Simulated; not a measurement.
Results of a calculation; reference values are marked as such.
Species: neutral dubnium. Configuration: [Hg] 5f14 6p4 6d3 7s2 6f2 (not the ground configuration).

Level of theory: Dirac Kohn-Sham, XLYP, spin-unpolarised, spherical densities, point nucleus; open shells are shared between the two j in proportion to 2j + 1 (a radial shooting solver on a logarithmic mesh with Libxc functionals).

Energy parts (hartree):
| part | energy |
|---|---|
| total | -39792.8633 |
| kinetic | 53910.7866 |
| electron-nucleus | -107492.8946 |
| Hartree | 14410.2967 |
| exchange-correlation | -621.0520 |

Orbitals (lengths in bohr, moments of r in powers of bohr; r(90%) holds 90 % of the orbital's charge):
\begin{tabular}{lrrr}
orbital & occ. & eigenvalue (hartree) & r(90%) \\ \hline
1s1/2 & 2 & -5948.101 & 0.0208 \\
2s1/2 & 2 & -1172.501 & 0.0727 \\
2p1/2 & 2 & -1134.004 & 0.0621 \\
2p3/2 & 4 & -854.8518 & 0.0784 \\
3s1/2 & 2 & -308.4309 & 0.177 \\
3p1/2 & 2 & -291.2015 & 0.169 \\
3p3/2 & 4 & -224.6795 & 0.199 \\
3d3/2 & 4 & -199.4133 & 0.177 \\
3d5/2 & 6 & -187.2163 & 0.185 \\
4s1/2 & 2 & -85.05118 & 0.367 \\
4p1/2 & 2 & -77.05414 & 0.367 \\
4p3/2 & 4 & -58.60459 & 0.424 \\
4d3/2 & 4 & -46.56690 & 0.423 \\
4d5/2 & 6 & -43.41075 & 0.438 \\
4f5/2 & 6 & -27.55531 & 0.425 \\
4f7/2 & 8 & -26.65409 & 0.433 \\
5s1/2 & 2 & -20.91284 & 0.726 \\
5p1/2 & 2 & -17.53431 & 0.750 \\
5p3/2 & 4 & -12.54433 & 0.868 \\
5d3/2 & 4 & -7.74702 & 0.955 \\
5d5/2 & 6 & -7.02261 & 0.995 \\
6s1/2 & 2 & -3.74067 & 1.56 \\
6p1/2 & 1.33333 & -2.65870 & 1.72 \\
6p3/2 & 2.66667 & -1.77543 & 2.07 \\
5f5/2 & 6 & -1.59509 & 1.35 \\
5f7/2 & 8 & -1.47008 & 1.39 \\
6d3/2 & 1.2 & -0.61437 & 2.94 \\
7s1/2 & 2 & -0.60194 & 3.80 \\
6d5/2 & 1.8 & -0.54792 & 3.11 \\
7p1/2 & 0 & -0.37097 & 4.57 \\
7p3/2 & 0 & -0.26183 & 5.50 \\
7d3/2 & 0 & -0.07188 & 9.86 \\
7d5/2 & 0 & -0.06656 & 10.3 \\
6f5/2 & 0.857143 & -0.01528 & 16.1 \\
6f7/2 & 1.14286 & -0.01510 & 16.2 \\
\end{tabular}

The highest occupied level is 6f7/2 at -0.411 eV. The configuration is held as typed, so some empty levels lie below it. The density falls to 0.001 e/bohr^3 at r = 4.50 bohr. Summed over all electrons, <r^2> = 314.3 bohr^2, which gives a Langevin (diamagnetic) susceptibility term of -249 x 10^-6 cm^3/mol.

The run behind this took 0.38 s on one thread (processor not recorded).
